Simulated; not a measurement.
Reactions of ClGeH6NSi, SMILES `Cl[SiH2][NH][GeH3]`.

Calculated with an electronic-structure code (gas phase, PBE0-D4/def2-TZVP geometries, no zero-point term in ΔE). CCSD(T)/CBS is the MP2 limit (def2-TZVPP, def2-QZVPP) plus CCSD(T) − MP2 in def2-TZVPP, frozen cores. This one scheme is used for every species. DFT in def2-TZVPP. For Ge outer-core shells are correlated without core-valence functions, which leaves a few kJ/mol of doubt a bond. Scalar relativity is left out up to krypton. Each species was taken in one conformer, which may not be the lowest. Close contacts that the SMILES don't draw, and that count in the energies: Cl···Al 2.50 Å in `[SiH3][CH2][AlH][SiH2]Cl`.

```csv
reaction,HF/CBS(def2) (kcal/mol),B2PLYP (kcal/mol),CCSD(T)/CBS(def2) (kcal/mol)
`Cl[SiH2][NH][GeH3]` + `CN[SiH3]` → `CN([SiH3])[SiH2]Cl` + `[NH2][GeH3]`,2.9,1.2,0.5
`Cl[SiH2][NH][GeH3]` + `C=CNC` → `C=CN(C)[SiH2]Cl` + `[NH2][GeH3]`,3.9,1.5,0.6
`Cl[SiH2][NH][GeH3]` + `C[SiH2][SiH](F)[SiH3]` → `C[SiH2][NH][GeH3]` + `F[SiH]([SiH3])[SiH2]Cl`,4.0,4.6,4.4
`Cl[SiH2][NH][GeH3]` + H–F → `F[SiH2]Cl` + `[NH2][GeH3]`,-19.3,-16.8,-14.1
`Cl[SiH2][NH][GeH3]` + `[AlH2][CH2][SiH3]` → `[SiH3][CH2][AlH][SiH2]Cl` + `[NH2][GeH3]`,27.2,19.6,18.1
`Cl[SiH2][NH][GeH3]` + `CN[SiH2]Cl` → `CN([SiH2]Cl)[SiH2]Cl` + `[NH2][GeH3]`,4.9,3.2,2.4
```

Largest T1 diagnostic: 0.012, for `C[SiH2][SiH](F)[SiH3]`.

Wall-clock times of runs on species here: PBE0-D4/def2-TZVP vibrational analysis (11 runs), 1.2 s to 2.9 min each. They ran on 2 to 4 threads of various AMD EPYC, Arm Neoverse and Intel Xeon processors (where recorded), plus one NVIDIA H100 GPU for one of the runs. Some shared hosts and GPUs; development build.
